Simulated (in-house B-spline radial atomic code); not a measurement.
**Solving the quasi-particle equation for 6s up of the francium ion Fr⁸⁺**

Configuration [Xe] 4f14 5d10 6s1, highest spin, start PBE; correlation leaves out the 12 deepest shells, empty levels kept to 486 hartree. Computed with an all-electron radial atomic-structure program (B-spline basis): all electrons, scalar-relativistic (spin-free one-electron X2C), finite nucleus, each spin shell either full or empty, empty states to l = 9 with an (l + 1/2)⁻⁴ tail; G0W0 by contour deformation at full frequency.

At the mean-field level ε = -116.871 eV the matrix elements are Σx = -26.178 eV, v_xc = -22.107 eV and Σc(ε) = -2.451 eV, and the slope of the correlation self-energy is dΣc/dω = -0.0250. The quasi-particle energy solves E = ε + Σx − v_xc + Σc(E).

**Question.** What does the linearised equation give?

**Answer.** Z = 1/(1 − dΣc/dω) = 1/1.0250 = 0.9756. The first-order shift is Σx − v_xc + Σc(ε) = -26.178 − (-22.107) + (-2.451) = -6.522 eV, so E ≈ ε + Z × shift = -116.871 + 0.9756 × (-6.522) = -123.234 eV.

**Question.** How does that compare with the full solution and with static screening?

**Answer.** Solving the equation at full frequency dependence gives E = -123.241 eV, where Σc = -2.299 eV and the weight is 0.978; the linearised value is off by 8 meV. Leaving Z out would give -123.393 eV. Static COHSEX puts -4.210 eV in place of Σc and gives -125.152 eV, 1.91 eV deeper.

Time and hardware: the run behind this needed 2.1 s (wall time) on one thread of Arm Neoverse N1. The host was shared with other jobs, which can slow a run.
